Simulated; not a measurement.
`O[Si](S)(S)Cl`. Charge 0, multiplicity 1.

```xyz
8

O    -0.8183    1.4958    0.2218
Si   -0.2389    0.0465   -0.2407
S     1.6210    0.5635   -1.0953
S    -0.1085   -1.3889    1.3153
Cl   -1.5173   -0.8543   -1.5679
H    -1.6949    1.5188    0.6114
H     1.9754   -0.7228   -1.2560
H     0.7815   -0.6587    2.0114
```

(1) What are the harmonic wavenumbers in cm⁻¹ at PBE0-D4/def2-TZVP (finite differences of forces, unscaled)? (An estimate is asked.)

(2) Is this a minimum?

(3) Give the ideal-gas thermochemistry at 298.15 K and 1 bar (rigid rotor, harmonic oscillator; point group C1, symmetry number 1).

(4) And at 400, 500, 600, 800 and 1000 K?

(5) Rotational constants (cm⁻¹)?

Answers

(1) The program gave: 91, 153, 173, 204, 240, 262, 285, 311, 431, 572, 579, 753, 763, 850, 947, 2701, 2715, 3909.

(2) Yes, all 18 modes are real.

(3) Zero-point energy 95.3 kJ/mol; H(298) − E = 119.1 kJ/mol; entropy 373.8 J/(mol·K), of which translation 171.1, rotation 120.4, vibration 82.4; G(298) − E = 7.7 kJ/mol. Modes under 100 cm⁻¹ are hindered rotations or soft bends, so the harmonic entropy is rough.

(4) 
| T (K) | H − E (kJ/mol) | S (J/mol/K) | G − E (kJ/mol) |
| --- | --- | --- | --- |
| 400 | 131.9 | 410.7 | -32.3 |
| 500 | 145.5 | 441.0 | -75.0 |
| 600 | 159.8 | 467.0 | -120.4 |
| 800 | 189.7 | 510.0 | -218.3 |
| 1000 | 220.9 | 544.8 | -323.8 |

(5) 0.06265, 0.05626, 0.04208.

Wall-clock times of runs on this molecule (8 atoms): PBE0-D4/def2-TZVP relaxation, 43 s; PBE0-D4/def2-TZVP vibrational analysis, 2 min. They ran on 4 threads (processor not recorded). The program was a development build.
